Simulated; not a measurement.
Consider the formal exchange of groups at the Si–C bond: `CC[SiH]([SiH3])Cl` + `C#CCCN` → `N[SiH]([SiH3])Cl` + `C#CCCCC`.

Gas-phase electronic energies from the program, PBE0-D4/def2-TZVP geometries. CCSD(T)/CBS adds triple-zeta CCSD(T) − MP2 to the extrapolated MP2 energy (def2 sets, frozen cores). Functionals use def2-TZVPP. Each species was taken in one conformer, which may not be the lowest.

```csv
species,r2SCAN energy (Eh)
`CC[SiH]([SiH3])Cl`,-1120.79512
`C#CCCN`,-211.26424
`N[SiH]([SiH3])Cl`,-1097.56768
`C#CCCCC`,-234.52828
```

(1) Work out ΔE.

Largest T1 diagnostic among the species: 0.011.

## Answers

(1) ΔE = (-1097.56768) + (-234.52828) − (-1120.79512) − (-211.26424) = -0.03660 Eh = -96.1 kJ/mol. CCSD(T)/CBS gives -97.8 kJ/mol.

Wall-clock times of runs on species here: PBE0-D4/def2-TZVP vibrational analysis (2 runs), 1.8 to 3.4 min each. They ran on 2 threads of AMD EPYC 7R13 (where recorded), plus one NVIDIA H100 GPU for one of the runs. Some shared hosts and GPUs; development build.
